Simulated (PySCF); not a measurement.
A computed series M(OCH3)2

Computed with PySCF 2.14.0, PBE0, def2-SVP on the ligands, density fitting, scalar-relativistic core potentials, no spin-orbit coupling, vacuum. Each member is relaxed from one template within its symmetry. Distances are means of the shortest metal–ligand contacts, charges and spins Mulliken's; removal energies are rigid, with the ligand's formal charge and no counterpoise, so too large; for an anion taken off a cation in vacuum most of it is the attraction of opposite charges, and multiply charged cations can part far more cheaply with an electron moved from ligand to metal. lcecp potentials hold a fixed number of 4f electrons in the core, out of states, spins and gaps.

```csv
metal,basis on the metal,point group,M–OCH3 (Å),charge on M (e),dipole (D),removal of one OCH3 (eV),"strongest infrared band, degenerate modes summed (cm⁻¹)",unstable modes (below −25 cm⁻¹)
Pb,def2-SVP with ECP60,C2,2.107,0.84,1.16,9.18,–,not given
```

Q: Order these by the M–OCH3 distance, lowest first.
A. Yb, lcecp-0-SVP with ECP60
B. Eu, lcecp-0-SVP with ECP53
C. Dy, lcecp-0-SVP with ECP56
D. Nd, lcecp-0-SVP with ECP50
E. La, lcecp-0-SVP with ECP47

A: A (2.129), C (2.151), B (2.174), D (2.207), E (2.253).

Q: What else do they give?

A: 
```json
{"metal": "La", "basis on the metal": "lcecp-0-SVP with ECP47", "point group": "C2", "M–OCH3 (Å)": "2.253", "charge on M (e)": "1.00", "dipole (D)": "5.09", "removal of one OCH3 (eV)": "8.21", "strongest infrared band, degenerate modes summed (cm⁻¹)": "–", "unstable modes (below −25 cm⁻¹)": "2 (soft)"}
{"metal": "Nd", "basis on the metal": "lcecp-0-SVP with ECP50", "point group": "C2v", "M–OCH3 (Å)": "2.207", "charge on M (e)": "0.97", "dipole (D)": "4.88", "removal of one OCH3 (eV)": "8.39", "strongest infrared band, degenerate modes summed (cm⁻¹)": "–", "unstable modes (below −25 cm⁻¹)": "2 (soft)"}
{"metal": "Eu", "basis on the metal": "lcecp-0-SVP with ECP53", "point group": "C2v", "M–OCH3 (Å)": "2.174", "charge on M (e)": "0.97", "dipole (D)": "4.60", "removal of one OCH3 (eV)": "8.55", "strongest infrared band, degenerate modes summed (cm⁻¹)": "1217", "unstable modes (below −25 cm⁻¹)": "0 (lowest -23 cm⁻¹, within noise)"}
{"metal": "Dy", "basis on the metal": "lcecp-0-SVP with ECP56", "point group": "C2v", "M–OCH3 (Å)": "2.151", "charge on M (e)": "0.97", "dipole (D)": "3.93", "removal of one OCH3 (eV)": "8.73", "strongest infrared band, degenerate modes summed (cm⁻¹)": "1225", "unstable modes (below −25 cm⁻¹)": "0 (lowest -20 cm⁻¹, within noise)"}
{"metal": "Yb", "basis on the metal": "lcecp-0-SVP with ECP60", "point group": "C2v", "M–OCH3 (Å)": "2.129", "charge on M (e)": "0.97", "dipole (D)": "2.81", "removal of one OCH3 (eV)": "8.96", "strongest infrared band, degenerate modes summed (cm⁻¹)": "1233", "unstable modes (below −25 cm⁻¹)": "0"}
```

From La to Yb the M–OCH3 distance shrinks by 0.12 Å, the lanthanide contraction, and the energy to remove one OCH3 rises by 0.75 eV.

Members with unstable modes aren't minima as they stand: saddle points kept by symmetry or, where the modes are soft, flat surfaces and noise. Moved off a saddle point of the template and relaxed again: La, Pb. One start shape was tried for each, so a minimum needn't be the lowest isomer. Oxidation states forced by the potential, rare, strongly oxidising or of another configuration in reality: La(OCH3)2, Nd(OCH3)2, Dy(OCH3)2.

Time and hardware: 23 timed runs behind this (inputs of 11 atoms) needed 0.7 s to 2.9 min of wall time each (median 29 s), on 2 threads of various AMD EPYC, Arm Neoverse and Intel Xeon processors. The hosts were shared with other jobs, which can slow a run.
